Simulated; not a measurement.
`Cl[SiH2]C#C[SiH2]Cl` + H–F → `F[SiH2]C#C[SiH2]Cl` + HCl  (ligand exchange at the Si–Cl bond)

Computed with an electronic-structure code on PBE0-D4/def2-TZVP structures; ΔE is electronic, products minus reactants. CBS: MP2 limit from def2 TZ/QZ plus the TZ coupled-cluster correction, frozen cores. This one scheme is used for every species. Functionals use def2-TZVPP. HSE06 is defined as in plane-wave codes.

Task: Is it downhill or uphill in electronic energy at CCSD(T)/CBS, and by how much? (Estimate.)

Result: The calculation gave: Downhill: ΔE = -0.38 eV.

Task: What do these levels give: BLYP-D4, r2SCANh-D4, HSE06-D4, BHLYP-D4, PBE0, r2SCANh, HSE06, CAM-B3LYP, MP2/def2-SVP, CCSD/def2-SVP, CCSD(T)/def2-SVP, SCS-MP2/def2-TZVPP? (Best estimate.)

Result: The calculation gave: BLYP-D4 -0.42, r2SCANh-D4 -0.40, HSE06-D4 -0.31, BHLYP-D4 -0.44, PBE0 -0.35, r2SCANh -0.41, HSE06 -0.34, CAM-B3LYP -0.51, MP2/def2-SVP -0.39, CCSD/def2-SVP -0.43, CCSD(T)/def2-SVP -0.42, SCS-MP2/def2-TZVPP -0.42 eV.

Largest T1 diagnostic among the species: 0.012.

At CCSD(T), def2-SVP lies −0.04 eV from the extrapolated value and def2-TZVPP −0.04 eV. In def2-TZVPP, CCSD(T) changes the Hartree–Fock value by +0.12 eV (the triples alone add +0.03 eV) and MP2 changes it by +0.18 eV. Leaving LDA and LC-ωPBE aside and taking each functional with its dispersion term where it has one, the values, not all of them listed here, spread over 0.19 eV, from CAM-B3LYP-D4 to revPBE-D4.

Wall-clock times of runs on species here (2 to 10 atoms): revPBE-D4/def2-TZVPP single point (4 runs), 0.15 to 2.8 s each; BHLYP-D4/def2-TZVPP single point (4 runs), 0.2 to 6.5 s each; r2SCANh-D4/def2-TZVPP single point (4 runs), 0.45 to 8.5 s each; PBE0-D4/def2-TZVP vibrational analysis (4 runs), 1.2 s to 4 min each. They ran on 2 to 4 threads of Intel Xeon Platinum 8259CL (where recorded). Some hosts were shared, so the times are rough. The program was a development build.
